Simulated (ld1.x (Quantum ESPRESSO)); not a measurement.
**Transferability test, TM semilocal potential for actinium**

```json
{
 "Element": "actinium",
 "Generator": "ld1.x (Quantum ESPRESSO) 7.5",
 "Type": "norm-conserving Troullier–Martins (semilocal form)",
 "Functional": "PBE",
 "Relativity": "scalar-relativistic",
 "Frozen core": "[Xe] 4f14 5d10 6s2",
 "Valence charge": "9",
 "Reference configuration": "6p6 6d1 7s2 7p0",
 "Partial waves": "7s (bound): rc 3.60 bohr; 6d (bound): rc 3.05 bohr; 5f channel at 0.05 Ry: rc 2.95 bohr; 6p (bound): rc 3.00 bohr",
 "Local potential": "the p channel",
 "Core correction": "Bessel-smoothed model core inside 1.85 bohr"
}
```

Energies are relative to the spin-unpolarised reference configuration 6p6 6d1 7s2 7p0; without spin polarisation the order of configurations can differ from experiment. Not all tests gave a result: 2 of 7 tests not solved or not reliable. Left out of the table: 6p6 6d0 7s2 7p1 (solver errors, printed error -27.6 eV); 6p6 6d1 7s0 7p1 (solver errors, printed error -1.9 eV).

| valence configuration | charge | ΔE all-electron (eV) | error AE − PS (meV) |
| --- | --- | --- | --- |
| 6p6 6d1 7s1 7p0 | +1 | 6.259 | -2.5 |
| 6p6 6d1 7s0 7p0 | +2 | 17.509 | -16 |
| 6p6 6d0 7s2 7p0 | +1 | 5.123 | +3.2 |

(1) What are ΔE and the potential's error for 6p6 6d1.5 7s1.5 7p0?

(2) What are ΔE and the potential's error for 6p6 6d0 7s0 7p0?

Results:

(1) ΔE = 0.859 eV all-electron; the error (AE − PS) is -4.8 meV.

(2) ΔE = 34.590 eV all-electron; the error (AE − PS) is +22 meV.

Time and hardware: the calculation behind this took 2.6 s on one thread (processor not recorded).
